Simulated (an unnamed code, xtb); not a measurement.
System: SiHBr, charge 0, multiplicity 1. SMILES: Br[SiH]

Atoms: Si1, H2, Br3. Bonds: Si1-H2, Si1-Br3.

Optimised bond lengths (Å) and angles (degrees) at several levels: GFN-FF with xtb; GFN1-xTB with xtb; GFN2-xTB with xtb; HF/def2-TZVP with the unnamed code; SVWN5/def2-TZVP with the unnamed code; B3LYP-D3(BJ)/def2-TZVP with the unnamed code; wB97X-V/def2-TZVP with the unnamed code.

| coordinate | GFN-FF | GFN1-xTB | GFN2-xTB | HF/def2-TZVP | SVWN5/def2-TZVP | B3LYP-D3(BJ)/def2-TZVP | wB97X-V/def2-TZVP |
|---|---|---|---|---|---|---|---|
| Si1-H2 | 1.427 | 1.497 | 1.482 | 1.506 | 1.542 | (withheld) | 1.520 |
| Si1-Br3 | 2.191 | 2.269 | 2.271 | 2.259 | 2.235 | (withheld) | 2.240 |
| H2-Si1-Br3 | 92.4 | 95.2 | 94.4 | 95.2 | 93.1 | (withheld) | 94.3 |

**Question.** Complete the blanks.

**Answer.** 
- Si1-H2, B3LYP-D3(BJ)/def2-TZVP: 1.524
- Si1-Br3, B3LYP-D3(BJ)/def2-TZVP: 2.267
- H2-Si1-Br3, B3LYP-D3(BJ)/def2-TZVP: 94.2
